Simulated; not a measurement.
`C[O][GaH][SH]` + `[OH][In]([OH])[F]` → `C[O][Ga]([OH])[SH]` + `[OH][InH][F]`  (redistribution)

Gas-phase electronic energies from the program, PBE0-D4/def2-TZVP geometries. CBS: MP2 limit from def2 TZ/QZ plus the TZ coupled-cluster correction, frozen cores. def2 core potentials past Kr. For Ga, In outer-core shells are correlated without core-valence functions, which leaves a few kJ/mol of doubt a bond. Scalar relativity is left out up to krypton. Each species was taken in one conformer, which may not be the lowest.

```json
{"level": "CCSD/def2-TZVPP", "ΔE (kcal/mol)": "-11.1"}
{"level": "CCSD/CBS(def2)", "ΔE (kcal/mol)": "-9.7"}
```

(1) What does CCSD(T)/CBS give? (Best estimate.)

Largest T1 diagnostic among the species: 0.017.

## Answers

(1) Computed: -9.2 kcal/mol. The listed levels differ from it by -1.9, -0.5 kcal/mol.

In def2-TZVPP, CCSD(T) changes the Hartree–Fock value by +1.1 kcal/mol (the triples alone add +0.5 kcal/mol) and MP2 changes it by +1.1 kcal/mol. From PBE to PBE0 (25 % exact exchange), in def2-TZVPP and without D4, ΔE moves by −1.5 kcal/mol.

CCSD(T)/CBS has its own doubt, a few kJ/mol and more with outer-core shells, so smaller differences from it don't rank the levels.

Wall-clock times of runs on species here (5 to 10 atoms): PBE0-D4/def2-TZVPP single point (4 runs), 1.5 to 6 s each; PBE0-D4/def2-TZVP vibrational analysis (2 runs), 67 s to 2.3 min each. They ran on 2 to 4 threads of AMD EPYC 7R13 (where recorded). Some hosts were shared, so the times are rough. The program was a development build.
